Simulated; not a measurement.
All-electron atom: Ac V in [Hg] 6p5 (the NIST ground configuration).

Calculated with a radial shooting solver on a logarithmic mesh with Libxc functionals: Dirac Kohn-Sham, PBE, spin-unpolarised, spherical densities, finite nucleus; open shells fill j = l - 1/2 first; Fermi nuclear charge, rms radius 5.6697 fm.

Energy parts (hartree):
| part | energy |
|---|---|
| total | -25770.5492 |
| kinetic | 30999.0792 |
| electron-nucleus | -65896.1313 |
| Hartree | 9575.8145 |
| exchange-correlation | -449.3115 |

Orbitals (lengths in bohr, moments of r in powers of bohr):
| orbital | occ. | eigenvalue (hartree) | <r^2> | <1/r> |
|---|---|---|---|---|
| 1s1/2 | 2 | -3924.543 | 0.0002874 | 115.6 |
| 2s1/2 | 2 | -724.8514 | 0.004257 | 29.03 |
| 2p1/2 | 2 | -698.8028 | 0.002951 | 29.00 |
| 2p3/2 | 4 | -579.3866 | 0.004120 | 21.93 |
| 3s1/2 | 2 | -181.6886 | 0.02752 | 10.60 |
| 3p1/2 | 2 | -169.7312 | 0.02479 | 10.51 |
| 3p3/2 | 4 | -142.4649 | 0.03097 | 8.649 |
| 3d3/2 | 4 | -123.0856 | 0.02335 | 8.552 |
| 3d5/2 | 6 | -117.4593 | 0.02500 | 8.163 |
| 4s1/2 | 2 | -46.09835 | 0.1288 | 4.534 |
| 4p1/2 | 2 | -40.74319 | 0.1290 | 4.426 |
| 4p3/2 | 4 | -33.75857 | 0.1575 | 3.785 |
| 4d3/2 | 4 | -25.10537 | 0.1587 | 3.600 |
| 4d5/2 | 6 | -23.81012 | 0.1679 | 3.464 |
| 4f5/2 | 6 | -12.47205 | 0.1665 | 3.181 |
| 4f7/2 | 8 | -12.14578 | 0.1713 | 3.129 |
| 5s1/2 | 2 | -10.88035 | 0.5714 | 1.981 |
| 5p1/2 | 2 | -8.86091 | 0.6278 | 1.869 |
| 5p3/2 | 4 | -7.29264 | 0.7683 | 1.635 |
| 5d3/2 | 4 | -4.33637 | 1.009 | 1.406 |
| 5d5/2 | 6 | -4.10835 | 1.072 | 1.356 |
| 5f5/2 | 0 | -1.20302 | 2.935 | 0.8319 |
| 5f7/2 | 0 | -1.18151 | 3.042 | 0.8157 |
| 6s1/2 | 2 | -2.70704 | 2.750 | 0.8417 |
| 6p1/2 | 2 | -2.12430 | 3.380 | 0.7521 |
| 6p3/2 | 3 | -1.84814 | 4.143 | 0.6674 |
| 7s1/2 | 0 | -1.03778 | 11.66 | 0.3980 |

The highest occupied level is 6p3/2 at -50.290 eV. For comparison, the ionisation energy in NIST's Atomic Spectra Database is 55 eV (theoretical). In exact Kohn-Sham theory the highest level is minus the ionisation energy, but local and semilocal functionals leave it too shallow, through self-interaction and a potential that decays too fast; potentials with the right tail come closer. The electron density at the nucleus is 4.846e+06 e/bohr^3. The density falls to 0.001 e/bohr^3 at r = 3.53 bohr.

Beside tabulated values, note that spin-unpolarised runs miss the spin-polarisation part of the exchange energy of open shells.

Time and hardware: the run behind this needed 0.2 s (wall time) on one thread (processor not recorded).
